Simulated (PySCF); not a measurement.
CH7GeNO3

CH7GeNO3 is a small molecule, neutral, singlet. The structure, one conformer, was relaxed in the gas phase by PBE0-D3(BJ)/def2-SVP. No frequency run checks that it is a minimum.

SMILES: C[NH][Ge]([OH])([OH])[OH]

Coordinates in Å:
```
O1      0.777    1.986   -0.592
Ge2     0.866    0.267   -0.189
O3      1.973   -0.490   -1.331
O4      1.427    0.312    1.489
N5     -0.627   -0.723   -0.292
C6     -1.795   -0.456    0.515
H7      0.971    2.527    0.182
H8      2.600    0.154   -1.680
H9      1.438   -0.567    1.885
H10    -0.815   -1.132   -1.201
H11    -1.481   -0.096    1.507
H12    -2.478    0.305    0.092
H13    -2.380   -1.376    0.681
```

Shieldings: GIAO PBE0/pcSseg-1. Shifts are against computed references at the same level: C TMS (σ 184.4 ppm), H TMS (σ 31.27 ppm). Core levels by delta-SCF with SCAN, pcX-2 on the ionised atom and pcseg-1 elsewhere, spin-free X2C; from the vacuum level, for chosen atoms.

Task: Give the NMR and core-level values of the distinct atoms.

Result: 
```csv
atoms,bonded to,σ (ppm),δ (ppm),core level (eV)
O1,1 Ge + 1 H,294.1,-,1s 538.13
Ge2,1 N + 3 O,1311.6,-,-
O3,1 Ge + 1 H,287.7,-,1s 538.22
O4,1 Ge + 1 H,294.6,-,1s 538.24
N5,1 C + 1 Ge + 1 H,239.0,-,1s 404.69
C6,1 N + 3 H,154.0,30.4,1s 291.80
H7,1 O,30.03,1.24,-
H8,1 O,30.21,1.05,-
H9,1 O,30.54,0.73,-
H10,1 N,30.83,0.43,-
H11 H12 H13,1 C,28.56,2.71,-
```

Values are those of this one static structure, with the three H of a rotating XH3 group averaged; atoms that internal rotation interchanges would show their mean in an NMR spectrum.

Task: By CAM-B3LYP/def2-SVPD (TDDFT singlets, Tamm-Dancoff triplets, ionisation by delta-SCF), where does absorption start, and what does vertical ionisation take?

Result: The lowest singlet lies at 5.95 eV (f 0.017), the strongest of the first 6 at 7.70 eV (f 0.084), the lowest triplet at 5.64 eV; vertical ionisation takes 9.47 eV.

Shieldings and excitations lack spin-orbit coupling, which matters at and next to atoms heavier than Zn.

The 3 runs behind this took 110 s in all, one thread each of Intel Xeon 6975P-C on a shared host, launched as `OMP_NUM_THREADS=1 python cluster_run.py task.json out`.
